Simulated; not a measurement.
The numbers below are computed, except where a source is named.
Species: Cr IV. Configuration: [Ne] 3s2 3p5 3d3 4d1 (not the ground configuration).

Code: a radial shooting solver on a logarithmic mesh with Libxc functionals. Model: non-relativistic Kohn-Sham, TPSS, spin-polarised, spherical densities, point nucleus; open shells are filled with parallel spins first; meta-GGA in the generalised Kohn-Sham scheme.

Energy parts (hartree):
part                       energy
total                 -1039.82153
kinetic                1039.04665
electron-nucleus      -2431.81335
Hartree                 400.00480
exchange-correlation    -47.05963

Orbitals (lengths in bohr, moments of r in powers of bohr; r(max) is where P^2 peaks):
[
 {"orbital": "1s up", "occ.": "1", "eigenvalue (hartree)": "-216.9445", "r(max)": "0.04224", "<r^4>": "0.00007785"},
 {"orbital": "1s down", "occ.": "1", "eigenvalue (hartree)": "-216.9278", "r(max)": "0.04224", "<r^4>": "0.00007783"},
 {"orbital": "2s up", "occ.": "1", "eigenvalue (hartree)": "-26.31804", "r(max)": "0.2457", "<r^4>": "0.01863"},
 {"orbital": "2s down", "occ.": "1", "eigenvalue (hartree)": "-26.24985", "r(max)": "0.2455", "<r^4>": "0.01846"},
 {"orbital": "2p up", "occ.": "3", "eigenvalue (hartree)": "-22.62927", "r(max)": "0.1985", "<r^4>": "0.01432"},
 {"orbital": "2p down", "occ.": "3", "eigenvalue (hartree)": "-22.56469", "r(max)": "0.1984", "<r^4>": "0.01416"},
 {"orbital": "3s up", "occ.": "1", "eigenvalue (hartree)": "-4.63707", "r(max)": "0.7729", "<r^4>": "1.239"},
 {"orbital": "3s down", "occ.": "1", "eigenvalue (hartree)": "-4.41665", "r(max)": "0.7732", "<r^4>": "1.282"},
 {"orbital": "3p up", "occ.": "3", "eigenvalue (hartree)": "-3.58377", "r(max)": "0.7835", "<r^4>": "1.590"},
 {"orbital": "3p down", "occ.": "2", "eigenvalue (hartree)": "-3.36729", "r(max)": "0.7849", "<r^4>": "1.686"},
 {"orbital": "3d up", "occ.": "3", "eigenvalue (hartree)": "-1.90233", "r(max)": "0.7600", "<r^4>": "3.169"},
 {"orbital": "3d down", "occ.": "0", "eigenvalue (hartree)": "-1.70237", "r(max)": "0.7650", "<r^4>": "3.770"},
 {"orbital": "4d up", "occ.": "1", "eigenvalue (hartree)": "-0.65223", "r(max)": "3.113", "<r^4>": "237.5"}
]

The highest occupied level is 4d up at -17.748 eV. The configuration is held as typed, so some empty levels lie below it. Spin moment in Bohr magnetons: 5. The spin density at the nucleus is -0.362 e/bohr^3 (1s -0.231, 2s -1.049, 3s 0.918), a Fermi contact field of -19 T. Virial ratio -V/T = 2.00075.

Run time: the calculation behind this took 0.14 s on one thread (processor not recorded).
